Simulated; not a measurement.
A set of 12 reactions (group exchange), with CCSD(T)/CBS values in kJ/mol:

```tsv
reaction	ΔE
`C[Se]CO` + `CC=S` → `C[Se]CC=S` + CH₃OH	3.2
`BSC=C` + `F[SiH](Cl)O[SiH3]` → `B[Si](F)(Cl)O[SiH3]` + `C=CS`	134.2
`C[Se]B(F)F` + `C[O][SnH3]` → `C[O][SnH2][Se]C` + `FBF`	-37.9
`C=C[O][GaH2]` + `CSC=O` → `O=C[S][GaH2]` + `C=COC`	19.3
`OC[TeH]` + `O[SiH](O)O` → `O[Si](O)(O)[TeH]` + CH₃OH	-85.6
`CC[SiH](F)[AlH2]` + `C1[SiH2][SiH2]1` → `[AlH2][SiH]1C[SiH2]1` + `CC[SiH2]F`	-68.2
`[GeH3][SiH2][SiH2][SiH2][GeH2][GeH3]` + `[GeH3][GeH3]` → `[GeH3][GeH2][GeH2][GeH3]` + `[SiH3][SiH2][SiH2][GeH3]`	-8.9
`N[CH]([SiH3])[SbH2]` + `CNC(C)C` → `C[CH](C)[SbH2]` + `CNC(N)[SiH3]`	2.2
`CC(=S)[SiH2]O` + `[NH2][GeH2][CH]=O` → `[CH3][GeH]([NH2])[CH]=O` + `O[SiH2]C=S`	-16.4
`C[Si](C)(C)N` + `NC(F)S` → `C[Si](C)(N)N` + `CC(F)S`	-84.6
`CCC[SiH2]Cl` + BH₃ → `BCC[SiH2]Cl` + CH₄	-50.7
`O[Si](O)(F)[SeH]` + `CC` → `C[Si](O)(O)F` + `C[SeH]`	50.5
```

Program: an electronic-structure code. Geometries: PBE0-D4/def2-TZVP. ΔE: electronic, gas phase. CBS: MP2 limit from def2 TZ/QZ plus the TZ coupled-cluster correction, frozen cores. This one scheme is used for every species. DFT in def2-TZVPP. B3LYP here is the variant with VWN-RPA as its local correlation; programs differ in this. Elements past krypton have def2 core potentials. For Ga, Ge, Sb, Se, Sn, Te outer-core shells are correlated without core-valence functions, which leaves a few kJ/mol of doubt a bond. Scalar relativity is left out up to krypton. Each species was taken in one conformer, which may not be the lowest.

Task: Give the mean, mean absolute and largest difference (level minus CCSD(T)/CBS, kJ/mol) for: r2SCAN-D4, PBE0-D4, B3LYP-D4, ωB97X-V, PBE, PBE0, B3LYP, HF/def2-TZVPP, SCS-MP2/def2-TZVPP, CCSD/def2-TZVPP, HF/def2-QZVPP, MP2/def2-QZVPP, SCS-MP2/def2-QZVPP, CCSD/CBS(def2). (An estimate is asked.)

Result: The calculation gave: 
```csv
level,mean,mean absolute,largest
r2SCAN-D4,1.7,4.6,13.7
PBE0-D4,1.3,5.0,11.1
B3LYP-D4,1.4,3.3,7.4
ωB97X-V,2.8,4.7,13.1
PBE,2.2,6.3,15.7
PBE0,1.7,5.1,14.4
B3LYP,2.1,6.2,12.1
HF/def2-TZVPP,2.4,8.2,35.3
SCS-MP2/def2-TZVPP,1.0,3.2,6.5
CCSD/def2-TZVPP,1.1,3.7,11.8
HF/def2-QZVPP,2.5,8.1,35.6
MP2/def2-QZVPP,-0.3,2.8,8.9
SCS-MP2/def2-QZVPP,0.5,2.4,4.7
CCSD/CBS(def2),0.1,1.9,7.8
```

The largest T1 diagnostic in the set is 0.016, for `O=C[S][GaH2]` (customary mark 0.02).

CCSD(T)/CBS is a level of theory with its own doubt, and the functionals carry their triple-zeta basis error, so these figures describe this set and don't rank the functionals.

Wall-clock times of runs on species here (4 to 20 atoms): PBE0-D4/def2-TZVPP single point (47 runs), 0.25 to 12 s each on 2 to 8 threads, plus one NVIDIA H100 GPU for 3 of the runs; wB97X-V/def2-TZVPP single point (47 runs), 0.75 to 22 s each on 2 to 8 threads, plus one NVIDIA H100 GPU for 3 of the runs; PBE0-D4/def2-TZVP relaxation (47 runs), 0.85 s to 5.6 min each on 2 to 8 threads, plus one NVIDIA H100 GPU for 6 of the runs; PBE0-D4/def2-TZVP vibrational analysis (35 runs), 1.7 s to 8.7 min each on 2 to 8 threads, plus one NVIDIA H100 GPU for 3 of the runs. They ran on various AMD EPYC, Arm Neoverse and Intel Xeon processors (where recorded). Some hosts and some GPUs were shared, so the times are rough. The program was a development build.
